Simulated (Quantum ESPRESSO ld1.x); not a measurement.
Input (ld1.x (Quantum ESPRESSO 7.5)):

```
 &input
    zed=64.0,
    iswitch=1,
    rel=2,
    dft='PBE',
    config='[Xe] 4f7 5d1 6s2',
    rel_dist='energy',
    verbosity='high',
    lsmall=.true.,
    prefix='ld1',
    max_out_wfc=37,
    file_charge='ld1.rho',
 /
```

Command: `OMP_NUM_THREADS=1 ld1.x < ld1.in > ld1.out`

It prints (banner and zero overlaps left out):

```
     Program LD1 v.7.5 starts

 classical turning point too close to mesh           4           3           3   [2 such lines]
 classical turning point too close to mesh           4           3          -4   [2 such lines]
     --------------------------- All-electron run ----------------------------

     dirac relativistic calculation

     atomic number is 64.00
     dft =PBE   lsd =0 sic =0 latt =0  beta=0.20 tr2=1.0E-14
     Exchange-correlation= PBE
                           (   1   4   3   4   0   0   0)
     mesh =2097 r(mesh) = 100.39545 a.u. xmin = -8.00 dx = 0.00800
     1 Ry =  13.60569312 eV, c = 137.03599908

     n l j   nl                  e(Ry)          e(Ha)          e(eV)
     Spin orbit split results
     1 0 0.5 1S 1( 2.00)   -3678.718744846   -1839.359372423 -50051.5183282
     2 0 0.5 2S 1( 2.00)    -607.054268782    -303.527134391  -8259.3940900
     2 1 0.5 2P 1( 2.00)    -576.374041616    -288.187020808  -7841.9683343
     2 1 1.5 2P 1( 4.00)    -525.227398733    -262.613699366  -7146.0828069
     3 0 0.5 3S 1( 2.00)    -134.543511889     -67.271755945  -1830.5577345
     3 1 0.5 3P 1( 2.00)    -121.259245456     -60.629622728  -1649.8160820
     3 1 1.5 3P 1( 4.00)    -110.767680211     -55.383840106  -1507.0710649
     4 0 0.5 4S 1( 2.00)     -27.082018894     -13.541009447   -368.4696382
     4 1 0.5 4P 1( 2.00)     -21.911761238     -10.955880619   -298.1246992
     4 1 1.5 4P 1( 4.00)     -19.577824405      -9.788912202   -266.3698709
     3 2 1.5 3D 1( 4.00)     -87.850572852     -43.925286426  -1195.2679349
     3 2 2.5 3D 1( 6.00)     -85.565091572     -42.782545786  -1164.1723780
     5 0 0.5 5S 1( 2.00)      -3.638859890      -1.819429945    -49.5092110
     5 1 0.5 5P 1( 2.00)      -2.219178159      -1.109589079    -30.1934570
     5 1 1.5 5P 1( 4.00)      -1.900356696      -0.950178348    -25.8556700
     4 2 1.5 4D 1( 4.00)     -11.065486725      -5.532743363   -150.5536166
     4 2 2.5 4D 1( 6.00)     -10.643645204      -5.321822602   -144.8141704
     4 3 2.5 4F 1( 6.00)      -0.648500433      -0.324250216     -8.8232979
     4 3 3.5 4F 1( 1.00)      -0.593236839      -0.296618419     -8.0713984
     5 2 1.5 5D 1( 1.00)      -0.193828920      -0.096914460     -2.6371768
     5 2 2.5 5D 1( 0.00)      -0.174407442      -0.087203721     -2.3729341
     6 0 0.5 6S 1( 2.00)      -0.301203320      -0.150601660     -4.0980799
     Averaged results
     1 0     1S 1( 2.00)   -3678.718744846   -1839.359372423 -50051.5183282
     2 0     2S 1( 2.00)    -607.054268782    -303.527134391  -8259.3940900
     2 1     2P 1( 6.00)    -542.276279694    -271.138139847  -7378.0446494
     3 0     3S 1( 2.00)    -134.543511889     -67.271755945  -1830.5577345
     3 1     3P 1( 6.00)    -114.264868626     -57.132434313  -1554.6527373
     4 0     4S 1( 2.00)     -27.082018894     -13.541009447   -368.4696382
     4 1     4P 1( 6.00)     -20.355803349     -10.177901675   -276.9548136
     3 2     3D 1(10.00)     -86.479284084     -43.239642042  -1176.6106007
     5 0     5S 1( 2.00)      -3.638859890      -1.819429945    -49.5092110
     5 1     5P 1( 6.00)      -2.006630517      -1.003315259    -27.3015990
     4 2     4D 1(10.00)     -10.812381813      -5.406190906   -147.1099489
     4 3     4F 1( 7.00)      -0.616921236      -0.308460618     -8.3936410
     5 2     5D 1( 1.00)      -0.182176033      -0.091088017     -2.4786312
     6 0     6S 1( 2.00)      -0.301203320      -0.150601660     -4.0980799

     final scf error:  7.9E-15 reached in  34 iterations

     Etot =  -22560.371046 Ry,  -11280.185523 Ha, -306949.485189 eV

     Ekin =   24605.683490 Ry,   12302.841745 Ha,  334777.378645 eV
     Encl =  -55426.482768 Ry,  -27713.241384 Ha, -754115.715426 eV
     Eh   =    8760.069293 Ry,    4380.034647 Ha,  119186.814543 eV
     Exc  =    -499.641061 Ry,    -249.820531 Ha,   -6797.962951 eV

     normalization and overlap integrals

     s(1S/1S) =  1.000000  <r> =   0.0219  <r2> =    0.0007  r(max) =   0.0140
     LC norm =  0.94313337 + SC norm =  0.05686663 =  1.00000000
     s(2S/2S) =  1.000000  <r> =   0.0927  <r2> =    0.0102  r(max) =   0.0793
     LC norm =  0.98744075 + SC norm =  0.01255925 =  1.00000000
     s(2P/2P) =  1.000000  <r> =   0.0775  <r2> =    0.0074  r(max) =   0.0604
     LC norm =  0.98739151 + SC norm =  0.01260849 =  1.00000000
     s(2P/2P) =  1.000000  <r> =   0.0843  <r2> =    0.0087  r(max) =   0.0654
     LC norm =  0.98831007 + SC norm =  0.01168993 =  1.00000000
     s(3S/3S) =  1.000000  <r> =   0.2440  <r2> =    0.0681  r(max) =   0.2243
     LC norm =  0.99602355 + SC norm =  0.00397645 =  1.00000000
     s(3P/3P) =  1.000000  <r> =   0.2336  <r2> =    0.0635  r(max) =   0.2121
     LC norm =  0.99608314 + SC norm =  0.00391686 =  1.00000000
     s(3P/3P) =  1.000000  <r> =   0.2467  <r2> =    0.0706  r(max) =   0.2243
     LC norm =  0.99634005 + SC norm =  0.00365995 =  1.00000000
     s(4S/4S) =  1.000000  <r> =   0.5528  <r2> =    0.3451  r(max) =   0.5154
     LC norm =  0.99873564 + SC norm =  0.00126436 =  1.00000000
     s(4P/4P) =  1.000000  <r> =   0.5648  <r2> =    0.3632  r(max) =   0.5195
     LC norm =  0.99881200 + SC norm =  0.00118800 =  1.00000000
     s(4P/4P) =  1.000000  <r> =   0.5943  <r2> =    0.4018  r(max) =   0.5450
     LC norm =  0.99890301 + SC norm =  0.00109699 =  1.00000000
     s(3D/3D) =  1.000000  <r> =   0.2188  <r2> =    0.0563  r(max) =   0.1778
     LC norm =  0.99646059 + SC norm =  0.00353941 =  1.00000000
     s(3D/3D) =  1.000000  <r> =   0.2228  <r2> =    0.0583  r(max) =   0.1822
     LC norm =  0.99653444 + SC norm =  0.00346556 =  1.00000000
     s(5S/5S) =  1.000000  <r> =   1.3341  <r2> =    2.0025  r(max) =   1.1938
     LC norm =  0.99972997 + SC norm =  0.00027003 =  1.00000000
     s(5P/5P) =  1.000000  <r> =   1.4970  <r2> =    2.5460  r(max) =   1.3036
     LC norm =  0.99978578 + SC norm =  0.00021422 =  1.00000000
     s(5P/5P) =  1.000000  <r> =   1.5933  <r2> =    2.8875  r(max) =   1.3787
     LC norm =  0.99980971 + SC norm =  0.00019029 =  1.00000000
     s(4D/4D) =  1.000000  <r> =   0.6302  <r2> =    0.4609  r(max) =   0.5538
     LC norm =  0.99906844 + SC norm =  0.00093156 =  1.00000000
     s(4D/4D) =  1.000000  <r> =   0.6406  <r2> =    0.4761  r(max) =   0.5628
     LC norm =  0.99909296 + SC norm =  0.00090704 =  1.00000000
     s(4F/4F) =  1.000000  <r> =   0.8623  <r2> =    0.9808  r(max) =   0.5673
     LC norm =  0.99946494 + SC norm =  0.00053506 =  1.00000000
     s(4F/4F) =  1.000000  <r> =   0.8755  <r2> =    1.0152  r(max) =   0.5718
     LC norm =  0.99947538 + SC norm =  0.00052462 =  1.00000000
     s(5D/5D) =  1.000000  <r> =   2.8031  <r2> =    9.7508  r(max) =   1.9292
     LC norm =  0.99993368 + SC norm =  0.00006632 =  1.00000000
     s(5D/5D) =  1.000000  <r> =   2.9117  <r2> =   10.5552  r(max) =   1.9920
     LC norm =  0.99993829 + SC norm =  0.00006171 =  1.00000000
     s(6S/6S) =  1.000000  <r> =   4.0006  <r2> =   18.2023  r(max) =   3.4046
     LC norm =  0.99997088 + SC norm =  0.00002912 =  1.00000000

     LC charge = 63.69974370 + SC charge =  0.30025630 = 64.00000000

     ------------------------ End of All-electron run ------------------------
```

Run on one thread of a shared host, so times are rough (Intel(R) Xeon(R) Processor @ 2.60GHz): 0.94 s of CPU time, 1.1 s wall, 34 iterations on 2097 mesh points.
